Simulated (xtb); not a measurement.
Input for xtb:
```
$ xtb mol.xyz --gfn 2 --opt vtight --json

# file mol.xyz
3

O     -1.45932581     0.11141728    -0.00358386
Si    -0.02103351    -0.04259940     0.02521497
O      1.49421016    -0.14229291     0.01007743
```

Problem. What HOMO-LUMO gap does GFN2-xTB (xtb) give?

Solution. 7.87 eV

Problem. What dipole moment does GFN2-xTB give?

Solution. 0.00 D

Problem. What is the computed total energy at the end of the optimisation (GFN2-xTB)?

Solution. -9.9672 Eh
